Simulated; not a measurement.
Consider the redistribution: `[CH3][In]([CH3])[F]` + `BO[Si](O)(O)O` → `[CH3][In]([F])[O][Si](O)(O)O` + `BC`.

Program: an electronic-structure code. Geometries: PBE0-D4/def2-TZVP. ΔE: electronic, gas phase. CCSD(T)/CBS adds triple-zeta CCSD(T) − MP2 to the extrapolated MP2 energy (def2 sets, frozen cores). This one scheme is used for every species. DFT in def2-TZVPP. B3LYP here is the variant with VWN-RPA as its local correlation; programs differ in this. HSE06 is defined as in plane-wave codes. Elements past krypton have def2 core potentials. For In outer-core shells are correlated without core-valence functions, which leaves a few kJ/mol of doubt a bond. Each species was taken in one conformer, which may not be the lowest. Close contacts that the SMILES don't draw, and that count in the energies: O···In 2.38 Å in `[CH3][In]([F])[O][Si](O)(O)O`.

```json
{"level": "LDA (SPW92)", "ΔE (kJ/mol)": "37.5", "difference from CCSD(T)/CBS": "8.8"}
{"level": "BLYP-D4", "ΔE (kJ/mol)": "49.2", "difference from CCSD(T)/CBS": "20.5"}
{"level": "HSE06-D4", "ΔE (kJ/mol)": "40.3", "difference from CCSD(T)/CBS": "11.6"}
{"level": "BHLYP-D4", "ΔE (kJ/mol)": "41.4", "difference from CCSD(T)/CBS": "12.7"}
{"level": "ωB97X-V", "ΔE (kJ/mol)": "32.0", "difference from CCSD(T)/CBS": "3.3"}
{"level": "revPBE", "ΔE (kJ/mol)": "50.5", "difference from CCSD(T)/CBS": "21.8"}
{"level": "r2SCAN", "ΔE (kJ/mol)": "32.7", "difference from CCSD(T)/CBS": "4.0"}
{"level": "B3LYP", "ΔE (kJ/mol)": "52.8", "difference from CCSD(T)/CBS": "24.1"}
{"level": "BHLYP", "ΔE (kJ/mol)": "47.7", "difference from CCSD(T)/CBS": "19.0"}
{"level": "CCSD/def2-SVP", "ΔE (kJ/mol)": "26.6", "difference from CCSD(T)/CBS": "-2.1"}
{"level": "CCSD(T)/CBS", "ΔE (kJ/mol)": "28.7", "difference from CCSD(T)/CBS": "0"}
```

Largest T1 diagnostic among the species: 0.014.

From BLYP to BHLYP (50 % exact exchange), in def2-TZVPP and without D4, ΔE moves by −8.9 kJ/mol. The D4 term adds −6.0 kJ/mol with B3LYP and −3.3 kJ/mol with PBE0; it sums over pairs of atoms, weighted by their polarisabilities, and B3LYP, whose exchange is more repulsive, gets the larger term. In def2-TZVPP, CCSD(T) changes the Hartree–Fock value by −11.7 kJ/mol (the triples alone add −2.5 kJ/mol) and MP2 changes it by −10.9 kJ/mol.

CCSD(T)/CBS has its own doubt, a few kJ/mol and more with outer-core shells, so smaller differences from it don't rank the levels.

Wall-clock times of runs on species here (7 to 14 atoms): BLYP-D4/def2-TZVPP single point (4 runs), 1.7 to 9.5 s each on 2 to 4 threads, plus one NVIDIA H100 GPU for one of the runs; PBE0-D4/def2-TZVPP single point (4 runs), 1.3 to 10 s each on 2 to 4 threads, plus one NVIDIA H100 GPU for one of the runs; PBE0-D4/def2-TZVP relaxation (4 runs), 12 s to 4.5 min each on 2 to 4 threads, plus one NVIDIA H100 GPU for one of the runs; PBE0-D4/def2-TZVP vibrational analysis (4 runs), 38 s to 3 min each on 2 to 4 threads, plus one NVIDIA H100 GPU for one of the runs. They ran on various AMD EPYC and Arm Neoverse processors (where recorded). Some hosts and some GPUs were shared, so the times are rough. The program was a development build.
